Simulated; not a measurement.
`C=[N][SnH2][CH3]` + `BCCl` → `[CH3][SnH2][CH2]Cl` + `BN=C`  (redistribution)

Computed with an electronic-structure code on PBE0-D4/def2-TZVP structures; ΔE is electronic, products minus reactants. CBS: MP2 limit from def2 TZ/QZ plus the TZ coupled-cluster correction, frozen cores. DFT in def2-TZVPP. B3LYP here is the variant with VWN-RPA as its local correlation; programs differ in this. def2 core potentials past Kr. For Sn outer-core shells are correlated without core-valence functions, which leaves a few kJ/mol of doubt a bond. One conformer a species, not always the lowest.

(1) Is it downhill or uphill in electronic energy at CCSD(T)/CBS, and by how much? (Best estimate.)

(2) What do these levels give: PBE-D4, B3LYP-D4, ωB97M-V, PBE0, HF/def2-QZVPP, SCS-MP2/def2-QZVPP? (Estimate.)

Largest T1 diagnostic among the species: 0.016.

## Answers

(1) The calculation gave: Downhill: ΔE = -23.8 kcal/mol.

(2) The program gave: PBE-D4 -28.3, B3LYP-D4 -26.1, ωB97M-V -24.6, PBE0 -26.2, HF/def2-QZVPP -18.4, SCS-MP2/def2-QZVPP -22.6 kcal/mol.

In def2-TZVPP, CCSD(T) changes the Hartree–Fock value by −5.2 kcal/mol (the triples alone add −0.7 kcal/mol) and MP2 changes it by −5.3 kcal/mol. From PBE to PBE0 (25 % exact exchange), in def2-TZVPP and without D4, ΔE moves by +1.9 kcal/mol.

Wall-clock times of runs on species here (7 to 11 atoms): PBE-D4/def2-TZVPP single point (4 runs), 1.2 to 2.6 s each; CCSD(T)/def2-TZVPP single point (4 runs), 12 s to 3.4 min each. They ran on 2 to 4 threads of Arm Neoverse V1 or Arm Neoverse V2. The hosts were shared with other jobs. The program was a development build.
